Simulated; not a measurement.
Geometry optimisation of Al(SMe2)Me3 (C₅H₁₅AlS).

```yaml
crystal:
  periodic: [false, false, false]
  atoms:
    - {symbol: Al, position_ang: [-0.409750, 0.111340, -0.994350]}
    - {symbol: S, position_ang: [-0.547970, 0.012330, 1.589440]}
    - {symbol: C, position_ang: [0.803630, 1.174360, 1.912580]}
    - {symbol: C, position_ang: [0.348390, -1.553830, 1.747380]}
    - {symbol: H, position_ang: [1.574460, 1.066870, 1.155690]}
    - {symbol: H, position_ang: [1.201520, 0.986880, 2.905830]}
    - {symbol: H, position_ang: [0.377490, 2.171210, 1.867690]}
    - {symbol: H, position_ang: [1.033490, -1.675020, 0.912460]}
    - {symbol: H, position_ang: [0.879340, -1.563910, 2.694410]}
    - {symbol: H, position_ang: [-0.394940, -2.343630, 1.731700]}
    - {symbol: C, position_ang: [1.576500, 0.085080, -1.327450]}
    - {symbol: H, position_ang: [1.683680, -0.296010, -2.350830]}
    - {symbol: H, position_ang: [2.262510, -0.520500, -0.724560]}
    - {symbol: H, position_ang: [1.999890, 1.097050, -1.354660]}
    - {symbol: C, position_ang: [-1.333210, 1.883400, -1.098600]}
    - {symbol: H, position_ang: [-1.557650, 2.145550, -2.138260]}
    - {symbol: H, position_ang: [-0.760640, 2.729090, -0.699740]}
    - {symbol: H, position_ang: [-2.297040, 1.889870, -0.575610]}
    - {symbol: C, position_ang: [-1.437140, -1.587560, -1.253790]}
    - {symbol: H, position_ang: [-1.841810, -1.622310, -2.271800]}
    - {symbol: H, position_ang: [-2.304470, -1.680380, -0.589120]}
    - {symbol: H, position_ang: [-0.856270, -2.509890, -1.138400]}
basis:
  gaussian: {orbitals: def2-SVP}
hamiltonian: {xc: pbe, dispersion: d4}
scf: {lower_state_search: "off"}
output: {orbitals: {seedname: orbitals}}
relax: {f_tol: 0.02, max_steps: 100}
```

```sh
$ dft run in.yaml --threads 2 --pin off --events-out ev --progress --plain --max-ram 22528MiB --backend cuda --devices 0, --max-vram 18GiB
```

Output, abridged:

```
Functional definition: PBE
mean field -22836.99841192 eV, -839.2442121644 hartree, gradient 6.6e-7 eV, S^2 0.000000; 0 other end points of the search recorded, 0 dependent functions left out
relax step   1: F+E_penalty+E_count = -22837.55453856 eV  Δ(F+E_penalty+E_count) = +0.000e0 eV  max|allowed force component| = 6.710e-1 eV/Å  Δτ_max = 0.0000 Å  (20 SCF iters, accepted)
mean field -22837.17657098 eV, -839.2507593893 hartree, gradient 1.0e-6 eV, S^2 0.000000; 0 other end points of the search recorded, 0 dependent functions left out
relax step   2: F+E_penalty+E_count = -22837.72375586 eV  Δ(F+E_penalty+E_count) = -1.692e-1 eV  max|allowed force component| = 1.786e-1 eV/Å  Δτ_max = 0.1920 Å  (18 SCF iters, accepted)
mean field -22837.19418133 eV, -839.2514065576 hartree, gradient 2.6e-6 eV, S^2 0.000000; 0 other end points of the search recorded, 0 dependent functions left out
relax step   3: F+E_penalty+E_count = -22837.74260916 eV  Δ(F+E_penalty+E_count) = -1.885e-2 eV  max|allowed force component| = 2.226e-1 eV/Å  Δτ_max = 0.1257 Å  (17 SCF iters, accepted)
mean field -22837.19490237 eV, -839.2514330555 hartree, gradient 1.2e-6 eV, S^2 0.000000; 0 other end points of the search recorded, 0 dependent functions left out
relax step   4: F+E_penalty+E_count = -22837.74047863 eV  Δ(F+E_penalty+E_count) = +2.131e-3 eV  max|allowed force component| = 3.969e-1 eV/Å  Δτ_max = 0.2000 Å  (18 SCF iters, rejected (line search))
mean field -22837.20555495 eV, -839.2518245303 hartree, gradient 2.2e-6 eV, S^2 0.000000; 0 other end points of the search recorded, 0 dependent functions left out
relax step   5: F+E_penalty+E_count = -22837.75328402 eV  Δ(F+E_penalty+E_count) = -1.067e-2 eV  max|allowed force component| = 7.675e-2 eV/Å  Δτ_max = 0.1000 Å  (18 SCF iters, accepted)
mean field -22837.20915628 eV, -839.2519568770 hartree, gradient 2.0e-6 eV, S^2 0.000000; 0 other end points of the search recorded, 0 dependent functions left out
relax step   6: F+E_penalty+E_count = -22837.75634247 eV  Δ(F+E_penalty+E_count) = -3.058e-3 eV  max|allowed force component| = 4.740e-2 eV/Å  Δτ_max = 0.0902 Å  (17 SCF iters, accepted)
mean field -22837.21084497 eV, -839.2520189350 hartree, gradient 1.8e-6 eV, S^2 0.000000; 0 other end points of the search recorded, 0 dependent functions left out
relax step   7: F+E_penalty+E_count = -22837.75738965 eV  Δ(F+E_penalty+E_count) = -1.047e-3 eV  max|allowed force component| = 1.599e-2 eV/Å  Δτ_max = 0.0454 Å  (19 SCF iters, accepted)
mean field -22837.21194409 eV, -839.2520593271 hartree, gradient 1.6e-6 eV, S^2 0.000000; 0 other end points of the search recorded, 0 dependent functions left out
relax step   8: F+E_penalty+E_count = -22837.75773081 eV  Δ(F+E_penalty+E_count) = -3.412e-4 eV  max|allowed force component| = 7.102e-2 eV/Å  Δτ_max = 0.0729 Å  (18 SCF iters, accepted)
mean field -22837.21254389 eV, -839.2520813693 hartree, gradient 1.6e-6 eV, S^2 0.000000; 0 other end points of the search recorded, 0 dependent functions left out
relax step   9: F+E_penalty+E_count = -22837.75809320 eV  Δ(F+E_penalty+E_count) = -3.624e-4 eV  max|allowed force component| = 1.806e-2 eV/Å  Δτ_max = 0.0097 Å  (20 SCF iters, accepted)
Total energy: -22837.75813917 eV, -839.2721316260 hartree
Atom 0 at    -0.469133     0.115675    -0.969277 Å, force     0.001475    -0.001792    -0.013077 eV/Å
Atom 1 at    -0.411656    -0.006591     1.554539 Å, force    -0.000078    -0.001496    -0.006309 eV/Å
Atom 2 at     0.884738     1.199913     1.972900 Å, force     0.002612     0.001546     0.005674 eV/Å
Atom 3 at     0.470908    -1.571772     1.839490 Å, force     0.008897    -0.005571     0.004358 eV/Å
Atom 4 at     1.786807     1.031645     1.353901 Å, force    -0.002933     0.001074    -0.001114 eV/Å
Atom 5 at     1.127456     1.136873     3.051212 Å, force    -0.001534     0.000326    -0.001917 eV/Å
Atom 6 at     0.467960     2.199511     1.746699 Å, force    -0.001387    -0.000377    -0.001248 eV/Å
Atom 7 at     1.379004    -1.628801     1.208304 Å, force    -0.005831     0.001090    -0.000320 eV/Å
Atom 8 at     0.730446    -1.670490     2.911210 Å, force    -0.001618     0.002053    -0.003319 eV/Å
Atom 9 at    -0.225878    -2.381203     1.551612 Å, force     0.000962     0.003109    -0.001736 eV/Å
Atom 10 at     1.478811     0.072517    -1.402840 Å, force     0.017838    -0.002794     0.003371 eV/Å
Atom 11 at     1.604527    -0.012274    -2.506408 Å, force    -0.004827     0.003775     0.018058 eV/Å
Atom 12 at     2.027739    -0.795718    -0.974298 Å, force    -0.008322     0.012413    -0.007257 eV/Å
Atom 13 at     2.025689     0.994202    -1.105302 Å, force    -0.005426    -0.013628    -0.006358 eV/Å
Atom 14 at    -1.400007     1.864967    -1.147455 Å, force     0.003757     0.001182     0.008269 eV/Å
Atom 15 at    -1.536507     2.119268    -2.222330 Å, force     0.000123    -0.002651     0.000339 eV/Å
Atom 16 at    -0.836654     2.714375    -0.702483 Å, force    -0.000676    -0.000067    -0.002078 eV/Å
Atom 17 at    -2.414699     1.863341    -0.694521 Å, force    -0.000581     0.001018    -0.000690 eV/Å
Atom 18 at    -1.506567    -1.551902    -1.296489 Å, force    -0.000917    -0.002167     0.006160 eV/Å
Atom 19 at    -1.747375    -1.641828    -2.379451 Å, force     0.000674     0.001830     0.002495 eV/Å
Atom 20 at    -2.480583    -1.572436    -0.761068 Å, force     0.000740    -0.001108    -0.001556 eV/Å
Atom 21 at    -0.955015    -2.479282    -1.027935 Å, force    -0.002947     0.002234    -0.001746 eV/Å
Dipole moment:     0.378906    -0.090851     0.774643 e Å
Checks for a lower state left out: stability, starts, cluster_reference, orbital_swaps, neighbouring_geometries, increment
```

It took 15 s on 2 threads of AMD EPYC 7R13 on a shared host and a share (18 GiB) of an NVIDIA H100 80GB HBM3, peak host memory 0.87 GiB.
